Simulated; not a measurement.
def2 core potentials replace the inner electrons of Sn.

Z-matrix (Å, degrees):
```
Sn
O 1 2.0004
Sn 2 1.9917 1 118.72
O 3 1.9943 2 104.88 1 54.88
O 3 1.9943 2 104.84 1 -55.03
Sn 5 1.9952 3 118.22 2 54.90
O 6 1.9903 5 104.74 3 -54.77
O 6 1.9947 7 104.89 1 -55.00
Sn 8 1.9951 6 118.15 7 54.65
O 9 1.9888 8 104.84 6 -54.66
H 3 1.7006 2 114.08 1 179.91
H 9 1.7007 10 114.42 1 -179.83
H 6 1.7007 7 114.29 1 179.84
C 1 2.1509 2 116.90 3 -178.22
H 14 1.1002 1 106.22 2 -72.40
H 14 1.1004 15 107.92 1 -112.90
C 14 1.5284 15 112.60 16 -124.80
H 17 1.1007 14 111.67 15 -177.40
H 17 1.1011 18 107.57 14 -122.81
H 17 1.1029 18 107.79 19 -115.72
```
Charge 0, spin multiplicity 1.

Computed with frozen-core CCSD(T)/def2-SVP // B3LYP-D3(BJ)/def2-SVP.

```yaml
HF energy: -1382.67796 Ha
MP2 correlation energy: -1.85382 Ha
```

Task: Estimate the CCSD correlation energy, the (T) correction, the total energy and the T1 diagnostic.

Result: 
```json
{
  "CCSD correlation energy": "-1.89183 Ha",
  "(T) correction": "-0.06471 Ha",
  "CCSD(T) total energy": "-1384.63450 Ha",
  "T1 diagnostic": "0.015"
}
```
